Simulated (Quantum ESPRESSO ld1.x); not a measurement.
All-electron atom: the protactinium ion Pa89+ in [He].

All-electron calculation, scalar-relativistic Kohn-Sham, LDA (Slater exchange, VWN5 correlation), spin-polarised, spherical densities, point nucleus. Program: ld1.x of Quantum ESPRESSO 7.5.

Energy parts (Ry):
part                      energy
total                 -18795.925
kinetic                25092.862
electron-nucleus      -44045.457
Hartree                  278.192
exchange-correlation    -121.521

Orbitals (lengths in bohr, moments of r in powers of bohr):
\begin{tabular}{lrrrr}
orbital & occ. & eigenvalue (Ry) & <r^4> & <r^2> \\ \hline
1s & 2 & -9279.03 & 2.020e-07 & 0.0002669 \\
\end{tabular}

The highest occupied level is 1s at -126248 eV. The density falls to 0.001 e/bohr^3 at r = 0.10 bohr. For comparison, the ionisation energy in NIST's Atomic Spectra Database is 126305 eV (theoretical). In exact Kohn-Sham theory the highest level is minus the ionisation energy, but local and semilocal functionals leave it too shallow, through self-interaction and a potential that decays too fast; potentials with the right tail come closer. Summed over all electrons, <r^2> = 0.0005338 bohr^2, which gives a Langevin (diamagnetic) susceptibility term of -0.000423 x 10^-6 cm^3/mol.

Beside tabulated values, note that scalar-relativistic runs lack spin-orbit coupling.

Cost: the calculation behind this needed 0.57 s (wall time) on one thread (processor not recorded).
